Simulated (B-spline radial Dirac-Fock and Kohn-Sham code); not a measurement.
# Subshell photoionisation cross sections of Bk³⁺ against photon energy

System: berkelium as Bk³⁺, configuration [Rn] 5f8.

Input file task.json (cfg lists n, l and occupation; rrms is the nuclear radius in fm):

```json
{"items": [{
  "Z": 97,
  "q": 3,
  "cfg": [[1, 0, 2], [2, 0, 2], [2, 1, 6], [3, 0, 2], [3, 1, 6], [3, 2, 10], [4, 0, 2], [4, 1, 6], [4, 2, 10], [4, 3, 14], [5, 0, 2], [5, 1, 6], [5, 2, 10], [5, 3, 8], [6, 0, 2], [6, 1, 6]],
  "A": 247,
  "rrms": 5.8153,
  "do": ["binding", "quiet", "photo"],
  "hv": [27.6, 40.9, 71.1, 98.6, 249.0, 254.0, 267.0, 321.0, 359.0, 395.0, 882.0, 1070.0, 2790.0, 3540.0, 7370.0, 8750.0, 15500.0, 23200.0, 24300.0, 31500.0, 42200.0, 97500.0, 146000.0, 152000.0]
}]}
```

Command: `python xray_run.py task.json out`

The computed values come from a B-spline atomic structure program: Dirac-Hartree-Slater photoionisation with all multipoles and Dirac-Fock thresholds. Values are in kb; a dash marks an energy below the computed threshold.

| hν (eV) | 2s | 2p3/2 | 4p1/2 | 5d5/2 | 6s |
| --- | --- | --- | --- | --- | --- |
| 98.6 | – | – | – | – | 112 |
| 249 | – | – | – | 228 | 27.0 |
| 254 | – | – | – | 214 | 26.4 |
| 267 | – | – | – | 189 | 24.9 |
| 321 | – | – | – | 157 | 20.0 |
| 359 | – | – | – | 157 | 17.6 |
| 395 | – | – | – | 160 | 15.7 |
| 882 | – | – | – | 115 | 5.46 |
| 1070 | – | – | – | 92.4 | 4.14 |
| 2790 | – | – | 13.9 | 18.9 | 0.947 |
| 3540 | – | – | 11.1 | 11.4 | 0.640 |
| 7370 | – | – | 4.03 | 1.90 | 0.184 |
| 8750 | – | – | 3.02 | 1.18 | 0.135 |
| 15500 | – | – | 1.02 | 0.216 | 0.0467 |
| 23200 | – | 12.6 | 0.436 | 0.0583 | 0.0211 |
| 24300 | – | 11.1 | 0.393 | 0.0499 | 0.0192 |
| 31500 | 2.65 | 5.29 | 0.218 | 0.0205 | 0.0113 |
| 42200 | 1.53 | 2.24 | 0.109 | 0.00729 | 0.00610 |
| 97500 | 0.257 | 0.172 | 0.0129 | 0.000333 | 0.000938 |
| 146000 | 0.101 | 0.0488 | 0.00439 | 7.40e-05 | 0.000363 |
| 152000 | 0.0916 | 0.0430 | 0.00394 | 6.38e-05 | 0.000330 |

At 152000 eV the multipoles beyond E1 give 16.9 % of 2s, 45.1 % of 2p3/2, 37.1 % of 4p1/2, 66.1 % of 5d5/2, 18.7 % of 6s.

Run: 8.8 s of CPU time on 1 thread of Neoverse-V1 (shared host), peak memory 0.48 GiB.
